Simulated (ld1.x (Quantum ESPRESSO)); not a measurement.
# Before and after: ultrasoft potential for Pa

```json
{
  "Element": "Pa",
  "Generator": "ld1.x (Quantum ESPRESSO) 7.5",
  "Type": "ultrasoft",
  "Functional": "PBEsol",
  "Relativity": "scalar-relativistic",
  "Frozen core": "[Xe] 4f14 5d10",
  "Valence charge": "13",
  "Reference configuration": "5f2 6s2 6p6 6d1 7s1 7p0 (charge +1)",
  "Partial waves": "6s (bound): rcut 1.95, rcutus 2.30 bohr; 7s (bound): rcut 1.95, rcutus 2.30 bohr; 6p (bound): rcut 2.35, rcutus 2.85 bohr; 7p (bound, empty): rcut 2.35, rcutus 2.85 bohr; 6d (bound): rcut 3.80, rcutus 4.65 bohr; 6d channel at 3 Ry: rcut 3.80, rcutus 4.65 bohr; 5f (bound): rcut 0.95, rcutus 1.20 bohr; 5f channel at 1.45 Ry: rcut 0.95, rcutus 1.20 bohr",
  "Local potential": "all-electron potential smoothed inside 3.35 bohr (lloc = -1)",
  "Core correction": "none",
  "Augmentation charge": "PSQ, radius 0.95 bohr"
}
```

All-electron outer shells of the reference configuration (PBEsol, scalar-relativistic, ld1.x):

| shell | level (eV) | outermost node (bohr) | outermost maximum (bohr) |
| --- | --- | --- | --- |
| 5p | -202.79 | 0.41 | 0.71 |
| 5d | -99.02 | 0.43 | 0.82 |
| 6s | -51.71 | 0.80 | 1.39 |
| 6p | -28.39 | 0.91 | 1.65 |
| 7s | -9.16 | 1.79 | 3.41 |
| 5f | -8.30 | 0.45 | 1.11 |
| 6d | -7.84 | 1.10 | 2.40 |
| 7p | -5.26 | 2.23 | 4.49 |

Change: core correction a·sin(br)/r model core inside 0.60 bohr.

Cutoffs: the cutoffs (Ry, on a coarse ladder) from which the occupation-weighted sum of valence levels, in a spherical-Bessel basis at the reference potential, stays within 10 and 1 mRy of its value at 400 Ry; they do not see the model core or the augmentation charge, which bear on the density cutoff. Errors are all-electron minus pseudo energies relative to the spin-unpolarised reference configuration.

Problem. Predict the effect on cutoff, ghosts and configuration errors.

Solution. The potential gets neither clearly harder nor softer (90 Ry and 140 Ry → 90 Ry and 140 Ry); of the 7 tests that both files solve, the error grows in 1 and shrinks in 3 by more than 15 % and 0.3 meV (median size 10.9 → 10.5 meV); neither file shows a bound ghost. A model core, the more so a compact one, raises the density cutoff, which this test does not measure.

```csv
quantity,base,changed
"cutoff, loose",90 Ry,90 Ry
"cutoff, tight",140 Ry,140 Ry
bound ghosts,none,none
"error for 5f2 6s2 6p6 6d1 7s2 7p0, meV [ΔE -6.63 eV]",+12,+6.6
"error for 5f2 6s2 6p6 6d1 7s0 7p0, meV [ΔE 11.81 eV]",+11,-0.1
"error for 5f2 6s2 6p6 6d0 7s0 7p0, meV [ΔE 29.66 eV]",-5.0,-11
"error for 5f3 6s2 6p6 6d1 7s0 7p0, meV [ΔE 2.06 eV]",+58,-57
"error for 5f2 6s2 6p6 6d1 7s1.5 7p0, meV [ΔE -3.94 eV]",+4.6,+2.9
"error for 5f2 6s2 6p6 6d1.5 7s1.5 7p0, meV [ΔE -5.71 eV]",+14,+14
"error for 5f2 6s2 6p5 6d1 7s2 7p0, meV [ΔE 20.07 eV]",+11,-12
s: phases at 5.05 bohr within 0.05 rad from the reference energy up to (Ry; the scan ends near 5),0.5,0.5
p: phases at 5.05 bohr within 0.05 rad from the reference energy up to (Ry; the scan ends near 5),n/a,n/a
d: phases at 5.05 bohr within 0.05 rad from the reference energy up to (Ry; the scan ends near 5),-0.2,-0.2
f: phases at 5.05 bohr within 0.05 rad from the reference energy up to (Ry; the scan ends near 5),n/a,n/a
lowest overlap eigenvalue by channel,"s 0.21, p 0.13, d 0.22, f 1.00","s 0.21, p 0.13, d 0.22, f 1.00"
```

Of two timed runs behind this, the shorter took 3.1 s of wall time and the longer 5.3 s, on one thread (processor not recorded).
